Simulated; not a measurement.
Values are calculated unless marked as measured or tabulated.
All-electron atom: Ds18+ in [Hg] 5f(5/2: 6, 7/2: 5) 6p(1/2: 1, 3/2: 0) (not the ground configuration). Code: a radial shooting solver on a logarithmic mesh with Libxc functionals. Model: Dirac Kohn-Sham, relativistic LDA (MacDonald-Vosko exchange, VWN5 correlation), spin-unpolarised, spherical densities, finite nucleus; Fermi nuclear charge, rms radius 6.05 fm (estimated from 0.836 A^(1/3) + 0.57 fm).

Spin-orbit splittings of the eigenvalues, e(l+1/2) - e(l-1/2), with zeta = 2 splitting/(2l+1) and mean radii in bohr:

| shell | occ. | splitting (eV) | zeta (eV) | <r> j=l-1/2 | <r> j=l+1/2 |
|---|---|---|---|---|---|
| 2p | 6 | 9593 | 6395 | 0.03278 | 0.04572 |
| 3p | 6 | 2314 | 1543 | 0.1026 | 0.1256 |
| 3d | 10 | 408.3 | 163.3 | 0.1071 | 0.1134 |
| 4p | 6 | 656.1 | 437.4 | 0.2332 | 0.2755 |
| 4d | 10 | 109.1 | 43.63 | 0.2668 | 0.2782 |
| 4f | 14 | 32.05 | 9.158 | 0.2573 | 0.2626 |
| 5p | 6 | 189.4 | 126.2 | 0.4773 | 0.5581 |
| 5d | 10 | 28.15 | 11.26 | 0.5873 | 0.6104 |
| 5f | 11 | 6.405 | 1.830 | 0.6815 | 0.6934 |
| 6p | 1 | 53.75 | 35.84 | 0.9394 | 1.071 |

Time and hardware: the run behind this took 0.14 s of wall time on one thread (processor not recorded).
